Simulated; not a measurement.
The same group exchange along the group B, Al, Ga, In.

Isolated molecules relaxed with PBE0-D4/def2-TZVP; ΔE leaves out vibrations. CCSD(T)/CBS adds triple-zeta CCSD(T) − MP2 to the extrapolated MP2 energy (def2 sets, frozen cores). This one scheme is used for every species. Elements past krypton have def2 core potentials. For Ga, In, Se outer-core shells are correlated without core-valence functions, which leaves a few kJ/mol of doubt a bond. Scalar relativity is left out up to krypton. One conformer a species, not always the lowest.

```json
{"reaction": "`FB(F)[SeH]` + `C[SiH2]N` → `N[SiH2]C[SeH]` + `FBF`", "HF/CBS(def2) (kJ/mol)": "94", "CCSD(T)/CBS(def2) (kJ/mol)": "90"}
{"reaction": "`[F][Al]([F])[SeH]` + `C[SiH2]N` → `N[SiH2]C[SeH]` + `[F][AlH][F]`", "HF/CBS(def2) (kJ/mol)": "167", "CCSD(T)/CBS(def2) (kJ/mol)": "156"}
{"reaction": "`[F][Ga]([F])[SeH]` + `C[SiH2]N` → `N[SiH2]C[SeH]` + `[F][GaH][F]`", "HF/CBS(def2) (kJ/mol)": "149", "CCSD(T)/CBS(def2) (kJ/mol)": "137"}
{"reaction": "`[F][In]([F])[SeH]` + `C[SiH2]N` → `N[SiH2]C[SeH]` + `[F][InH][F]`", "HF/CBS(def2) (kJ/mol)": "156", "CCSD(T)/CBS(def2) (kJ/mol)": "143"}
```

Largest T1 diagnostic: 0.017, for `[F][InH][F]`.

Wall times of runs on species here (4 to 11 atoms): PBE0-D4/def2-TZVP relaxation (10 runs), 4.8 to 39 s each; PBE0-D4/def2-TZVP vibrational analysis (9 runs), 9 s to 2.5 min each. They ran on 2 to 4 threads of various AMD EPYC and Arm Neoverse processors (where recorded). Some hosts were shared, so the times are rough. The program was a development build.
